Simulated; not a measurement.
Stretching the B1–H3 bond in iminoborane (SMILES B=N) (multiplicity 1 held, fragments rigid). Energies count from the point at 1.167 Å.
Geometry at that point (charge 0, multiplicity 1):
```xyz
4

B      0.000     0.000    -0.692
N      0.000     0.000     0.541
H      0.000     0.000    -1.859
H      0.000     0.000     1.533
```

R- and RO- levels are restricted; in cc, def2 and unpolarised 6-31G sets they are followed outwards from rest. Active spaces are followed from a long bond inwards. Levels need not reach the same state.

Correlated levels freeze the cores.

Run with an electronic-structure code (Gaussian orbitals). Each number belongs to the level named beside it.

R-PBE/cc-pVTZ gives 6.316 eV for the energy at R = 3.734 Å.

Task: Predict the shift from PBE, with its sign, for: R-r2SCAN/cc-pVTZ, R-B3LYP/cc-pVTZ, R-wB97X-V/cc-pVTZ, R-MP2/cc-pVTZ, R-CCSD(T)/cc-pVTZ, SC-NEVPT2 on CASSCF(2,2)/cc-pVTZ, FIC-MRCISD+Q on CASSCF(2,2)/cc-pVTZ.

Result: R-r2SCAN/cc-pVTZ 0.408; R-B3LYP/cc-pVTZ 0.494; R-wB97X-V/cc-pVTZ 1.424; R-MP2/cc-pVTZ 0.171; R-CCSD(T)/cc-pVTZ -1.561; SC-NEVPT2 on CASSCF(2,2)/cc-pVTZ -1.480; FIC-MRCISD+Q on CASSCF(2,2)/cc-pVTZ -1.331 eV. 4 of 7 lie above PBE; the widest gap is to R-CCSD(T)/cc-pVTZ. This far out, coupled cluster on a closed-shell reference is unreliable (its curve can end too high or turn over), but here R-CCSD(T) lies only a little below both multireference values. Most of its gap to PBE arises because restricted PBE, a single closed-shell determinant, ends too high for the broken bond.

Doubts at one or more of the structures used: a restricted determinant that unrestricted orbitals would lower (R-PBE/cc-pVTZ, R-r2SCAN/cc-pVTZ, R-B3LYP/cc-pVTZ, R-wB97X-V/cc-pVTZ, R-MP2/cc-pVTZ, R-CCSD(T)/cc-pVTZ); other coupled-cluster roots lie near (R-CCSD(T)/cc-pVTZ).

The program is a first-principles code.
